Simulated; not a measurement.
Input:

Input:
```yaml
crystal:
  periodic: [false, false, false]
  atoms:
    - {symbol: C, position_ang: [0.77635843, 0.00351058, -0.30053964]}
    - {symbol: C, position_ang: [-0.36815086, 0.72391294, 0.22613118]}
    - {symbol: C, position_ang: [-0.37648399, -0.73060304, 0.18761481]}
    - {symbol: H, position_ang: [1.82648590, -0.01070097, 0.00894141]}
    - {symbol: H, position_ang: [-1.00020958, 1.44688154, -0.30616980]}
    - {symbol: H, position_ang: [-1.01661776, -1.41710348, -0.38200967]}
basis:
  gaussian:
    orbitals: aug-cc-pVDZ
total_charge: -1
magnetization: {spin_polarized: true, initial_magnetization: 2}
correlation: {method: ccsd_t, electrons: outside_noble_gas}
output: {forces: true}
```

### Question
Predict the final energy.

### Answer
-115.60495 Eh (CCSD(T)/aug-cc-pVDZ). The basis has 96 functions.
